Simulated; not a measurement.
System: C4H12Zr, charge 0, multiplicity 1. SMILES: [CH3][Zr]([CH3])([CH3])[CH3]
Geometry: optimised at B3LYP-D3(BJ)/def2-TZVP.

Wanted: vertical triplet-singlet gap (E(triplet) - E(singlet); each state is the SCF solution reached for its spin; the molecule has degenerate orbitals, so one determinant may break the symmetry), in eV. Valence correlation only, unless marked. UHF or UKS for open shells. No spin-orbit coupling. Frozen are the shells of the preceding noble gas and the d and f shells that filled before the atom's block. Past Kr the def2 sets carry scalar-relativistic core potentials. CBS marks a two-point X^-3 extrapolation of the correlation energy; Hartree-Fock from the larger set. [CCSD(T)-MP2]/basis is that difference in the basis named.

| level | program | vertical triplet-singlet gap (eV) |
|---|---|---|
| SVWN5/def2-TZVPD | unnamed code | 4.11 |
| PBE/def2-TZVPD | unnamed code | ? |
| r2SCAN/def2-TZVPD | unnamed code | ? |
| BHLYP/def2-TZVPD | unnamed code | ? |
| CAM-B3LYP/def2-TZVPD | unnamed code | ? |
| wB97M-V/def2-TZVPD | unnamed code | 4.69 |
| wB97X-V/def2-TZVPD | unnamed code | 4.77 |
| B2PLYP/def2-TZVPD | unnamed code | 4.73 |
| SCS-MP2/def2-SVPD | unnamed code | 4.97 |
| CCSD/def2-SVPD | unnamed code | 4.71 |
| CCSD/def2-TZVPPD | unnamed code | 4.71 |
| RI-MP2/CBS(def2-TZVPPD,def2-QZVPPD)+[CCSD(T)-MP2]/def2-TZVPPD | unnamed code | 4.83 |

Q: What belongs in the gaps?

A: 
- PBE/def2-TZVPD, vertical triplet-singlet gap (eV): 4.04
- r2SCAN/def2-TZVPD, vertical triplet-singlet gap (eV): 4.23
- BHLYP/def2-TZVPD, vertical triplet-singlet gap (eV): 4.56
- CAM-B3LYP/def2-TZVPD, vertical triplet-singlet gap (eV): 4.59
